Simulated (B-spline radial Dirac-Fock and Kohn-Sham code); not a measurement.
## Photoemission from Md at Cu Kα (8047.8 eV), detector at θ = 30°, φ = 0°

System: the free mendelevium atom in the configuration 1s2 2s2 2p6 3s2 3p6 3d10 4s2 4p6 4d10 4f14 5s2 5p6 5d10 5f13 6s2 6p6 7s2. Method: Dirac-Hartree-Slater photoionisation with a Latter tail; cross sections with all multipoles, angular parameters from the dipole term and its interference with E2. Computed with a radial atomic solver. Thresholds are orbital energies of the model. For linearly polarised light dσ/dΩ = σ/(4π) [1 + β P₂(cos θ) + (δ + γ cos²θ) sin θ cos φ], with θ from the polarisation vector and φ the angle between the beam and the projection of the electron momentum on the plane normal to the polarisation. The dipole factor is 1 + βP₂ and the non-dipole term is the rest of the bracket. Open shells are filled statistically over j.

```
subshell  threshold (eV)  σ (kb)     β      γ       δ  dipole factor  non-dipole term  dσ/dΩ (kb/sr)
      3s          7412.0    7.31  1.54   1.99   0.005          1.962           +0.748           1.58
   3p1/2          7010.2    11.1  1.15   0.80   0.113          1.717           +0.357           1.83
   3p3/2          5539.5    28.6  1.37   0.03   0.019          1.854           +0.020           4.26
   3d3/2          4897.6    33.7  1.15  -0.05   0.093          1.718           +0.029           4.68
   3d5/2          4616.0    43.1  1.22   0.16   0.083          1.765           +0.102           6.40
      4s          1997.1    2.71  1.66   0.44  -0.009          2.039           +0.161          0.475
   4p1/2          1806.6    3.65  1.67   0.03  -0.017          2.046           +0.004          0.595
   4p3/2          1403.4    7.88  1.68  -0.04   0.017          2.052           -0.008           1.28
   4d3/2          1099.7    6.88  1.43   0.50   0.090          1.891           +0.235           1.16
   4d5/2          1028.1    8.84  1.34   0.66   0.084          1.836           +0.288           1.49
   4f5/2           626.5    2.18  0.98   1.28   0.274          1.611           +0.617          0.387
   4f7/2           606.3    2.61  0.93   1.31   0.281          1.582           +0.632          0.460
      5s           463.8   0.809  1.68   0.26  -0.010          2.052           +0.092          0.138
   5p1/2           383.6    1.01  1.72   0.02  -0.017          2.072           -0.003          0.166
   5p3/2           277.5    2.04  1.73   0.00   0.019          2.079           +0.008          0.340
   5d3/2           159.1    1.48  1.46   0.60   0.086          1.913           +0.268          0.257
   5d5/2           143.3    1.87  1.34   0.74   0.081          1.841           +0.317          0.321
   5f5/2           12.28   0.262  0.97   1.30   0.266          1.607           +0.619         0.0464
   5f7/2            9.91   0.303  0.92   1.33   0.273          1.576           +0.635         0.0533
      6s           66.32   0.166  1.69   0.22  -0.010          2.055           +0.078         0.0281
   6p1/2           41.96   0.172  1.72   0.02  -0.017          2.077           -0.002         0.0285
   6p3/2           25.45   0.290  1.74   0.01   0.019          2.085           +0.012         0.0484
      7s            5.70  0.0121  1.69   0.22  -0.010          2.056           +0.076        0.00206
```
